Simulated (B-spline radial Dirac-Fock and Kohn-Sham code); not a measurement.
Energy-loss ionisation edge M5 of Cm

System: atomic curium, configuration [Rn] 5f7 6d1 7s2. Level of theory: the first Born approximation with generalised oscillator strengths from a Dirac-Hartree-Slater potential (longitudinal and transverse terms; continuum final states only, so no white lines or fine structure); a B-spline atomic structure program. The edge is taken at 4009.0 eV (tabulated value).

Input of the calculation (task.json; shells as n, l, electrons):

```json
{"items": [{
  "Z": 96,
  "q": 0,
  "cfg": [[1, 0, 2], [2, 0, 2], [2, 1, 6], [3, 0, 2], [3, 1, 6], [3, 2, 10], [4, 0, 2], [4, 1, 6], [4, 2, 10], [4, 3, 14], [5, 0, 2], [5, 1, 6], [5, 2, 10], [5, 3, 7], [6, 0, 2], [6, 1, 6], [6, 2, 1], [7, 0, 2]],
  "A": 247,
  "rrms": 5.8153,
  "do": "eels",
  "beams": [[60, 5], [60, 20], [60, 50], [60, 100], [80, 5], [80, 10], [100, 5], [100, 20], [100, 50], [120, 100], [300, 5], [300, 10], [300, 20], [300, 100]],
  "edges": {"M5": 4009.0}
}]}
```

Launch: `python xray2_run.py task.json out`

Generalised oscillator strength df/dE of the whole subshell in 10⁻³ per eV, against momentum transfer:

| q (1/a₀) | 3 eV above | 65 eV above | 100 eV above | 200 eV above |
| --- | --- | --- | --- | --- |
| 0.0400 | 0.391 | 2.23 | 2.17 | 2.02 |
| 0.0695 | 0.391 | 2.23 | 2.17 | 2.02 |
| 0.121 | 0.391 | 2.23 | 2.17 | 2.02 |
| 0.210 | 0.391 | 2.23 | 2.17 | 2.02 |
| 0.365 | 0.391 | 2.23 | 2.17 | 2.02 |
| 0.634 | 0.391 | 2.23 | 2.17 | 2.01 |
| 1.10 | 0.391 | 2.22 | 2.16 | 2.01 |
| 1.91 | 0.392 | 2.19 | 2.14 | 1.99 |
| 3.33 | 0.393 | 2.10 | 2.06 | 1.94 |
| 5.78 | 0.393 | 1.85 | 1.83 | 1.76 |
| 10.0 | 0.363 | 1.23 | 1.23 | 1.22 |
| 17.5 | 0.186 | 0.372 | 0.376 | 0.386 |
| 30.3 | 0.0237 | 0.0451 | 0.0456 | 0.0469 |

As q goes to zero the values tend to the optical oscillator strength. At 200 eV above the edge the largest value on this grid is at q = 0.0400 per a₀; a free electron at rest would take up the loss of 4209 eV at q = 17.6 per a₀, where the Bethe ridge forms once the loss is well above the edge energy.
